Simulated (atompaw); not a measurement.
## Pseudopotential generation for oxygen (O): PAW (atompaw), PBE, non-relativistic.

The input file (atompaw 4.2.0.5):

```
O 8
GGA-PBE loggrid 1500 logderivrange -4 5 226
2 2 0 0 0 0
2 1 4
0 0 0
c
v
v
2
1.70 1.25 1.20 1.05
y
-0.25
n
y
1.25
n
y
0.05
n
custom rrkj vanderbiltortho sinc
3 0 ultrasoft
0.85
1.70
1.70
1.70
1.70
PWSCFOUT
UPFDX 0.0125d0 UPFXMIN -7.d0 UPFZMESH 8.d0
END
```

Command:

```bash
atompaw < O.input > O.log
```

Output (summary file):

```
Completed calculations for O (AE)

 Exchange-correlation type: GGA, Perdew-Burke-Ernzerhof

 Radial integration grid is logarithmic
 r0 =   9.4606701E-04 h =   7.5685361E-03   n =      1500 rmax =   8.0000000E+01

 Non-relativistic calculation

 AEatom converged in  28 iterations
   nz     =   8.00
   delta  =       1.965917492329E-17

 All Electron Orbital energies:
  n  l      occupancy      energy
  1  0      2.0000000E+00 -3.7797288E+01
  2  0      2.0000000E+00 -1.7576956E+00
  2  1      4.0000000E+00 -6.6425525E-01

 Total energy
   Total                    :     -149.89038549254246

 ---
 Completed calculations for O (SC)

 Exchange-correlation type: GGA, Perdew-Burke-Ernzerhof

 Radial integration grid is logarithmic
 r0 =   9.4606701E-04 h =   7.5685361E-03   n =      1500 rmax =   8.0000000E+01

 Non-relativistic calculation

 SCatom converged in   1 iterations
   nz     =   8.00
   delta  =       2.877234932704E-17

 Valence Electron Orbital energies:
  n  l      occupancy      energy
   2  0      2.0000000E+00 -1.7576956E+00
   2  1      4.0000000E+00 -6.6425525E-01

 Total energy
   Total                    :     -149.89038549174566
   Valence                  :      -41.12964098941210

 PAW parameters:
       lmax =            2
         rc =    1.7103005514769722
        irc =          992
   rc_shape =    1.2537735582579268
    rc_vloc =    1.2071788000752761
    rc_core =    1.0533104667412487
   Vloc: Non norm-conserving form with l= 3;e=   0.0000E+00
   Projector type: RRKJ pseudization + Vanderbilt ortho.
   Sinc^2 compensation charge shape zeroed at   1.2538E+00

 Number of basis functions     5
 No.   n  nodes  l      Energy         Cp coeff         Occ
  1    2    1    0   -0.1757696E+01 -0.9265070E+01  0.2000000E+01
  2  999    2    0   -0.2500000E+00 -0.3091101E+00  0.0000000E+00
  3    2    0    1   -0.6642553E+00 -0.2598875E+01  0.4000000E+01
  4  999    1    1    0.1250000E+01 -0.1475058E+00  0.0000000E+00
  5  999    0    2    0.5000000E-01 -0.1297298E+03  0.0000000E+00

 Eigenvalues of overlap operator (in the basis of projectors):
    1        1.25006709E-02
    2        1.56391804E-01
    3        1.46662273E+01
    4        2.46418997E+01
    5        1.51300270E+02

 Orbital leakage outside PAW augmentation regions
   orb  is_core?  %out_of_sphere
   1 0    T           0.00
   2 0    F          13.24
   2 1    F          21.69

 Summary of PAW energies
   Total valence energy     :    -41.12964095015269
   Smooth energy            :     14.35631041432291
   One center               :    -55.48595136447560
   Smooth kinetic           :     11.33776732963230
   Vloc energy              :     -0.71315103696484
   Smooth exch-corr         :     -4.68602585390714
   One-center xc            :    -11.84901128648348
```

The run took about 0.44 s on one core of a shared server CPU.
